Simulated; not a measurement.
Dipole-allowed excitations along the series with 80 electrons in [Hg]. Calculated with a radial shooting solver on a logarithmic mesh with Libxc functionals: scalar-relativistic Kohn-Sham, LB94 model potential, spin-polarised, spherical densities, finite nucleus; Fermi nuclear charge, rms radius of each element as measured or else 0.836 A^(1/3) + 0.57 fm. Time-dependent linear response with the Hartree and adiabatic LDA kernel, continuum included through the Sternheimer equations, no spin-orbit coupling, so fine structure and intercombination lines are absent. Lines are the poles of the dipole polarisability below minus the highest occupied eigenvalue, found on a grid refined at the orbital gaps; the lowest seven at most are given, and weak or close lines can be missed. The first line takes the name of the lowest orbital gap if no other gap lies below it; otherwise a line is named after a gap within 0.6 % of it, if that gap stands alone.

[
 {"species": "At5+", "-e(HOMO) (eV)": "78.222", "lowest orbital gap (eV)": "6s-6p 17.328", "first line (eV)": "19.587 (6s-6p)", "f": "1.66", "strongest line (eV)": "67.714 (unassigned)", "its f": "2.50", "static alpha (bohr^3)": "5.390"},
 {"species": "Rn6+", "-e(HOMO) (eV)": "95.099", "lowest orbital gap (eV)": "6s-6p 19.544", "first line (eV)": "22.000 (6s-6p)", "f": "1.70", "strongest line (eV)": "78.076 (unassigned)", "its f": "4.48", "static alpha (bohr^3)": "4.381"},
 {"species": "Fr7+", "-e(HOMO) (eV)": "113.08", "lowest orbital gap (eV)": "6s-6p 21.828", "first line (eV)": "24.470 (6s-6p)", "f": "1.74", "strongest line (eV)": "85.798 (unassigned)", "its f": "2.63", "static alpha (bohr^3)": "3.624"}
]

Cost: 3 timed runs behind this took 12 to 16 s of wall time each, on one thread (processor not recorded).
